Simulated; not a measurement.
Starting geometry of a relaxation: ZnCl2 (intended: SMILES [Cl][Zn][Cl]), positions of Zn1 and Cl2 exchanged.

```xyz
3

Zn     1.4880     0.4047    -1.4771
Cl     0.0807    -0.0635     0.0726
Cl    -1.5687    -0.3412     1.4045
```
Charge 0, spin multiplicity 1.

Level of theory: PBE-D3(BJ)/def2-TZVP, restricted.

After 5 energy evaluations the energy has fallen by 4.76 kcal/mol and it keeps the bonding that the shown geometry already has, which is not the intended one. The end point (C∞v): minimum.

Final geometry:
```xyz
3

Zn     1.6437     0.4017    -1.5506
Cl    -0.0220    -0.0057     0.0214
Cl    -1.6217    -0.3959     1.5292
```

Another start of this set ends 75.5 kcal/mol lower at this level (the intended structure, SMILES [Cl][Zn][Cl]; D∞h). Bonds are judged by distance (1.2 times the sum of covalent radii, 1.32 for bridging hydrogen, 1.5 where pieces are held stiffly; atoms across a flat four-ring of two O, N, S or halogen bridges, and doubly bridged s-block atoms, are not joined).
